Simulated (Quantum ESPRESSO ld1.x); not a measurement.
Values are calculated unless marked as measured or tabulated.
Task: All-electron atom: U V in [Rn] 5f2 (the NIST ground configuration). Level of theory: Dirac Kohn-Sham, PBEsol, spin-unpolarised, spherical densities, point nucleus; open shells are shared between the two j in proportion to 2j + 1 (ld1.x of Quantum ESPRESSO 7.5). Some entries of the table are withheld. Estimate them.

orbital      occ.  eigenvalue (hartree)  <r^2> (bohr^2)
1s1/2           2              -4256.92       0.0002614
2s1/2           2              -796.154        0.003854
2p1/2           2              -767.599        0.002657
2p3/2           4              -626.929        0.003823
3s1/2           2              -202.021         0.02494
3p1/2           2              -189.082         0.02241
3p3/2           4              -156.671         0.02854
3d3/2           4                   (1)             (2)
3d5/2           6                   (3)             (4)
4s1/2           2              -52.5166          0.1157
4p1/2           2                   (5)          0.1155
4p3/2           4                   (6)          0.1431
4d3/2           4              -28.9952          0.1426
4d5/2           6              -27.4412          0.1514
4f5/2           6              -15.2867          0.1452
4f7/2           8              -14.8818          0.1496
5s1/2           2              -12.7656          0.4976
5p1/2           2              -10.5074          0.5411
5p3/2           4              -8.49958          0.6705
5d3/2           4              -5.19791          0.8493
5d5/2           6              -4.89879          0.9043
6s1/2           2              -3.08447           2.323
6p1/2           2              -2.40760           2.827
6p3/2           4              -2.04255           3.547
5f5/2    0.857143              -1.47441           2.057
5f7/2     1.14286              -1.43853           2.140
6d3/2           0              -1.21981           5.939
6d5/2           0              -1.18106           6.291
7s1/2           0                   (7)           10.25
7p1/2           0              -0.91267           12.94
7p3/2           0              -0.82686           15.40
6f5/2           0              -0.56052           18.56
6f7/2           0              -0.55630           18.90

Result: 
(1) 3d3/2 eigenvalue (hartree): -136.249
(2) 3d3/2 <r^2> (bohr^2): 0.02142
(3) 3d5/2 eigenvalue (hartree): -129.675
(4) 3d5/2 <r^2> (bohr^2): 0.02305
(5) 4p1/2 eigenvalue (hartree): -46.6973
(6) 4p3/2 eigenvalue (hartree): -38.2432
(7) 7s1/2 eigenvalue (hartree): -1.10958

The run behind this needed 1.1 s of wall time on one thread (processor not recorded).
